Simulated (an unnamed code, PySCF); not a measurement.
Ga2(mu-NH2)2(F)4 (F4Ga2H4N2), SMILES [NH2][Ga]([F])[F].[NH2][Ga]([F])[F] (of the two monomers; the molecule is their bridged dimer), neutral, multiplicity 1.

Geometry: B3LYP-D3(BJ)/def2-SVP. The isomer is the one that the SMILES or the coordinates give; other isomers of the formula were not compared. The values are those of a single conformer.

Vertical ionisation energy (IE) and electron affinity (EA) in eV. Rows of orbital energies are one-electron estimates. Where ΔSCF, EOM or ADC give a negative EA the extra electron is unbound and the value depends on the basis.

```csv
level,IE,EA
"−ε(HOMO), −ε(LUMO), r2SCAN/def2-SVP (PySCF)",8.52,1.47
"ΔSCF, PBE0/def2-SVPD (unnamed code), final states of multiplicity 2 and 2",12.05,0.18
```

What vertical singlet–triplet gap does ΔSCF give with PBE0/def2-SVPD (unnamed code)? (Estimate from the structure and the level; the computed values follow.)

7.20 eV (triplet above singlet where positive).
